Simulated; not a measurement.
Consider the hydrogenolysis of a B–Cl bond: `C[Se]B(Cl)Cl` + H₂ → `C[Se]BCl` + HCl.

Gas-phase electronic energies from the program, PBE0-D4/def2-TZVP geometries. CCSD(T)/CBS adds triple-zeta CCSD(T) − MP2 to the extrapolated MP2 energy (def2 sets, frozen cores). This one scheme is used for every species. Functionals use def2-TZVPP. HSE06 is defined as in plane-wave codes. For Se outer-core shells are correlated without core-valence functions, which leaves a few kJ/mol of doubt a bond. Scalar relativity is left out up to krypton. One conformer a species, not always the lowest.

`C[Se]B(Cl)Cl`:

Cartesian coordinates in Å:
```
C -0.430 -0.639 -1.144
Se 0.598 0.941 -0.653
B 0.554 0.829 1.259
Cl -0.264 -0.457 2.116
Cl 1.375 2.080 2.163
H 0.061 -1.532 -0.764
H -0.457 -0.661 -2.232
H -1.438 -0.561 -0.746
```

H₂:

Cartesian coordinates in Å:
```
H 0.264 -0.259 0.050
H -0.264 0.259 -0.050
```

`C[Se]BCl`:

Cartesian coordinates in Å:
```
C -0.707 1.104 -0.410
Se -0.137 -0.646 -1.058
B 0.812 -1.269 0.470
Cl 1.560 -2.846 0.438
H -1.794 1.144 -0.428
H -0.342 1.241 0.605
H -0.295 1.869 -1.065
H 0.902 -0.596 1.449
```

HCl:

Cartesian coordinates in Å:
```
Cl 0.023 0.510 0.385
H -0.023 -0.510 -0.385
```

CCSD(T)/CBS gives +13.9 kcal/mol.

(1) Another level gave +11.7 kcal/mol. Which?
A. HSE06/def2-TZVPP
B. r2SCAN-D4/def2-TZVPP
C. CCSD/def2-TZVPP
D. r2SCAN0/def2-TZVPP

Largest T1 diagnostic among the species: 0.012.

Results:

(1) C. CCSD/def2-TZVPP 11.7, r2SCAN-D4 15.6, HSE06 12.9, r2SCAN0 14.2 kcal/mol.

Leaving LDA and LC-ωPBE aside and taking each functional with its dispersion term where it has one, the values, not all of them listed here, spread over 3.7 kcal/mol, from CAM-B3LYP-D4 to revPBE-D4. LDA lies +1.8 kcal/mol from PBE without D4. At CCSD(T), def2-SVP lies +1.1 kcal/mol from the extrapolated value and def2-TZVPP −0.8 kcal/mol.

CCSD(T)/CBS has its own doubt, a few kJ/mol and more with outer-core shells, so smaller differences from it don't rank the levels.

Wall-clock times of runs on species here (2 to 8 atoms): revPBE-D4/def2-TZVPP single point (4 runs), 0.1 to 1.8 s each; PBE0-D4/def2-TZVPP single point (4 runs), 0.05 to 3.1 s each; CCSD(T)/def2-SVP single point (4 runs), 0.1 to 5.5 s each; r2SCAN-D4/def2-TZVPP single point (4 runs), 0.2 to 4.6 s each; PBE0-D4/def2-TZVP relaxation (4 runs), 0.15 to 76 s each; PBE0-D4/def2-TZVP vibrational analysis (4 runs), 0.15 s to 2.1 min each. They ran on 2 to 4 threads of Arm Neoverse V1 or Arm Neoverse V2 (where recorded). Some hosts were shared, and the program was a development build.
